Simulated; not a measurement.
An input meant for SbCl₃⁺ (charge 1, doublet; atoms displaced at random, 0.15 Å in each coordinate; with a point charge).

```yaml
crystal:
  periodic: [false, false, false]
  atoms:
    - {symbol: Sb, position_ang: [-0.024020, -0.036114, 0.510313]}
    - {symbol: Cl, position_ang: [1.402257, 0.098578, -0.117607]}
    - {symbol: Cl, position_ang: [-0.663906, 1.139157, -0.258968]}
    - {symbol: Cl, position_ang: [-0.559045, -1.146354, -0.146002]}
basis:
  gaussian: {orbitals: def2-TZVP, point_charges: [{charge: 2.00, position_ang: [5.360, -0.214, 0.908]}]}
total_charge: 1
magnetization: {spin_polarized: true, initial_magnetization: 1}
hamiltonian: {xc: {name: wB97X}}
output: {forces: true}
```

```sh
$ dft run in.yaml --threads 4 --pin off --events-out ev --progress --plain --max-ram 3916MiB
```

Output, abridged:

```
Functional definition: wB97X
1225 factors; their error is unknown
196 factors; integrals over basis functions are off by at most 1.1e-5 eV
mean field evaluation 1: about -44024.8891 eV, gradient 3.5e1 eV
mean field evaluation 2: about -44026.4985 eV, gradient 2.8e1 eV
mean field evaluation 4: about -44028.2741 eV, gradient 1.0e0 eV
mean field evaluation 8: about -44028.2725 eV, gradient 3.2e-2 eV
mean field evaluation 16: about -44028.4196 eV, gradient 2.4e-4 eV
mean field -44028.41957375 eV, -1618.0145758005 hartree, gradient 1.6e-5 eV, S^2 0.752017; 0 other end points of the search recorded, 0 dependent functions left out
reference -44028.41955358 eV, -1618.0145750593 hartree; 37, 36 occupied and 124, 125 virtual orbitals, 1225 factors
Total energy: -44028.41955358 eV, -1618.0145750593 hartree
Atom 0 at    -0.024020    -0.036114     0.510313 Å, force    17.802818    43.103296   129.031324 eV/Å
Atom 1 at     1.402257     0.098578    -0.117607 Å, force    74.619465     6.463691   -27.860242 eV/Å
Atom 2 at    -0.663906     1.139157    -0.258968 Å, force   -37.027134    67.098539   -38.385001 eV/Å
Atom 3 at    -0.559045    -1.146354    -0.146002 Å, force   -56.060322  -116.657626   -62.831570 eV/Å
Dipole moment:    -0.578784    -0.035377     0.056220 e Å
```

In this input the geometry is squeezed to about two thirds of its size. The run converged. The result belongs to that input, not to the species as meant.

In the def2 sets Sb takes a core potential; there is no spin–orbit coupling.

Run time: the run behind this (4 atoms in its input) took 11 s (wall time) on 4 threads of Intel Xeon Platinum 8259CL. The host was shared with other jobs. The program was a development build.
